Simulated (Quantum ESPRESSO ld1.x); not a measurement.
All-electron atom: the neptunium ion Np65+ in [Ar] 3d10.

Method: Dirac Kohn-Sham, LDA (Slater exchange, Perdew-Zunger correlation), spin-unpolarised, spherical densities, point nucleus; computed with ld1.x of Quantum ESPRESSO 7.5.

Energy parts (Ry):
part                      energy
total                  -50120.14
kinetic                 63210.45
electron-nucleus      -120161.32
Hartree                  7453.14
exchange-correlation     -622.40

Orbitals (lengths in bohr, moments of r in powers of bohr):
orbital  occ.  eigenvalue (Ry)      <r>      <r^2>       <r^4>  <1/r>
1s1/2       2         -9047.89  0.01342  0.0002535   1.845e-07  125.5
2s1/2       2         -1942.67  0.05543   0.003711  0.00002462  31.86
2p1/2       2         -1886.63  0.04481   0.002549  0.00001401  31.73
2p3/2       4         -1587.90  0.05511   0.003699  0.00002683  23.14
3s1/2       2         -701.771   0.1418    0.02314   0.0008039  11.83
3p1/2       2         -677.304   0.1328    0.02066   0.0006727  11.72
3p3/2       4         -604.765   0.1499    0.02608    0.001046  9.446
3d3/2       4         -567.895   0.1287    0.01931   0.0006381  9.321
3d5/2       6         -552.940   0.1337    0.02073   0.0007228  8.868
4s1/2       0         -352.974   0.2776    0.08702     0.01050  5.828
4p1/2       0         -342.330   0.2716    0.08402    0.009970  5.749
4p3/2       0         -316.087   0.2951    0.09895     0.01371  4.936

The highest occupied level is 3d5/2 at -7523.1 eV. For comparison, the ionisation energy in NIST's Atomic Spectra Database is 7610 eV (theoretical). In exact Kohn-Sham theory the highest level is minus the ionisation energy; the functional's error, spin-orbit coupling or QED terms that a run lacks, the filling of open shells and the uncertainty of a tabulated value can all part the two. The density falls to 0.001 e/bohr^3 at r = 0.51 bohr.

Time and hardware: the run behind this took 0.81 s of wall time on one thread (processor not recorded).
